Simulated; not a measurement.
Family: H-ended Si [110] rods of face-fused adamantane cages. Isolated molecules, 0 K electronic values unless said otherwise. Each species was relaxed from one start; no search for lower structures was made at this level.

Level of theory: PBE-D3(BJ)/def2-SVP. All candidates: neutral, multiplicity 1.

The vertical ionisation energy (Delta-SCF) is 7.99 eV and the HOMO is -6.34 eV. The HOMO–LUMO gap is 4.43 eV.

Q: Say which member has these values.
(A) Si30H36 rod of 6 cages
(B) Si10H16 rod of 1 cage
(C) Si22H28 rod of 4 cages
(D) Si14H20 rod of 2 cages

A: D, Si14H20 rod of 2 cages. The others give Si30H36 rod of 6 cages: 7.00 eV, -5.74 eV, 3.26 eV; Si22H28 rod of 4 cages: 7.39 eV, -5.97 eV, 3.75 eV; Si10H16 rod of 1 cage: 8.60 eV, -6.78 eV, 4.96 eV
